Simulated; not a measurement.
Reaction (redistribution): `C[CH](C)[Mg][Cl]` + `[SiH3][N]([SiH3])[GaH2]` → `[SiH3][N]([SiH3])[Mg][Cl]` + `C[CH](C)[GaH2]`

Isolated molecules relaxed with PBE0-D4/def2-TZVP; ΔE leaves out vibrations. CCSD(T)/CBS is the MP2 limit (def2-TZVPP, def2-QZVPP) plus CCSD(T) − MP2 in def2-TZVPP, frozen cores. Functionals use def2-TZVPP. HSE06 is defined as in plane-wave codes. For Ga, Mg outer-core shells are correlated without core-valence functions, which leaves a few kJ/mol of doubt a bond. Scalar relativity is left out up to krypton. One conformer a species, not always the lowest.

CCSD(T)/CBS gives -0.43 eV.

(1) Another level gave -0.38 eV. Which?
A. BLYP-D4/def2-TZVPP
B. LDA (SPW92)/def2-TZVPP
C. HSE06-D4/def2-TZVPP
D. r2SCAN/def2-TZVPP

Largest T1 diagnostic among the species: 0.014.

Results:

(1) C. HSE06-D4 -0.38, r2SCAN -0.43, BLYP-D4 -0.32, LDA (SPW92) -0.27 eV.

Leaving LDA and LC-ωPBE aside and taking each functional with its dispersion term where it has one, the values, not all of them listed here, spread over 0.13 eV, from r2SCAN0-D4 to BLYP-D4. LDA lies +0.06 eV from PBE without D4. From PBE to PBE0 (25 % exact exchange), in def2-TZVPP and without D4, ΔE moves by −0.06 eV. At CCSD(T), def2-SVP lies +0.07 eV from the extrapolated value and def2-TZVPP +0.07 eV.

CCSD(T)/CBS has its own doubt, a few kJ/mol and more with outer-core shells, so smaller differences from it don't rank the levels.

Wall-clock times of runs on species here (11 to 13 atoms): BLYP-D4/def2-TZVPP single point (4 runs), 2 to 2.2 s each; r2SCAN0-D4/def2-TZVPP single point (4 runs), 4.6 to 6 s each; MP2/def2-QZVPP single point (4 runs), 20 to 30 s each; CCSD(T)/def2-TZVPP single point (4 runs), 2 to 3.8 min each. They ran on 4 threads of Arm Neoverse V2 or Intel Xeon at 2.6 GHz. The hosts were shared with other jobs. The program was a development build.
